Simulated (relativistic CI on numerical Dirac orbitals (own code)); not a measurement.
# The 5f ions of charge 6+

These numbers are calculated, not measured: Dirac-Coulomb-Breit CI, separate exchange-only KLI orbitals for each configuration, model QED (radiative potential, 1s self-energy scaled to tabulated hydrogen-like ionisation energies), unscaled Slater integrals (own radial code, finite nucleus).

Each species is treated in one configuration, given outside its closed core, with all valence electrons in the open shell. Radial values are for the open shell of highest l, unscaled and averaged over j; ζ includes the Breit term. Labels give the leading LS character, summed over repeated terms.

| Ion | Configuration | Its lowest level | LS weight (%) | ⟨r⟩ (bohr) | ⟨r²⟩ (bohr²) | F² (cm⁻¹) | F⁴ (cm⁻¹) | Next level | E (cm⁻¹) |
| --- | --- | --- | --- | --- | --- | --- | --- | --- | --- |
| Np6+ | 5f | 2F°_5/2 | 100 | 1.182 | 1.63 |  |  | 2F°_7/2 | 8939.8 |
| Pu6+ | 5f2 | 3H_4 | 89 | 1.144 | 1.527 | 88420 | 58390 | 3F_2 | 7615.8 |
| Am6+ | 5f3 | 4I°_9/2 | 84 | 1.109 | 1.437 | 91130 | 60210 | 4I°_11/2 | 8174.9 |
| Cm6+ | 5f4 | ? | ? | ? | ? | ? | ? | ? | ? |
| Bk6+ | 5f5 | 6H°_5/2 | 67 | 1.048 | 1.284 | 96360 | 63700 | 6H°_7/2 | 5642.4 |
| Cf6+ | 5f6 | J = 0 (mixed) | 43 | 1.021 | 1.218 | 98880 | 65390 | 7F_1 | 4868.1 |
| Es6+ | 5f7 | 8S°_7/2 | 78 | 0.9951 | 1.159 | 101400 | 67040 | J = 7/2 (mixed) | 26751 |
| Fm6+ | 5f8 | 7F_6 | 71 | 0.9712 | 1.104 | 103800 | 68660 | J = 4 (mixed) | 6602.6 |
| Md6+ | 5f9 | 6H°_15/2 | 68 | 0.9487 | 1.054 | 106200 | 70250 | J = 9/2 (mixed) | 10831 |
| No6+ | 5f10 | 5I_8 | 74 | 0.9276 | 1.008 | 108600 | 71820 | 5I_7 | 16438 |
| Lr6+ | 5f11 | 4I°_15/2 | 89 | 0.9077 | 0.9661 | 110900 | 73370 | J = 9/2 (mixed) | 13214 |

Fill in the row of Cm6+.

Its lowest level 5I_4; LS weight (%) 82; ⟨r⟩ (bohr) 1.077; ⟨r²⟩ (bohr²) 1.356; F² (cm⁻¹) 93780; F⁴ (cm⁻¹) 61980; Next level 5I_5; E (cm⁻¹) 6688.7.

Timing: 11 timed runs behind this needed 0.17 to 0.32 s of wall time each (median 0.22 s), on one thread (processor not recorded).
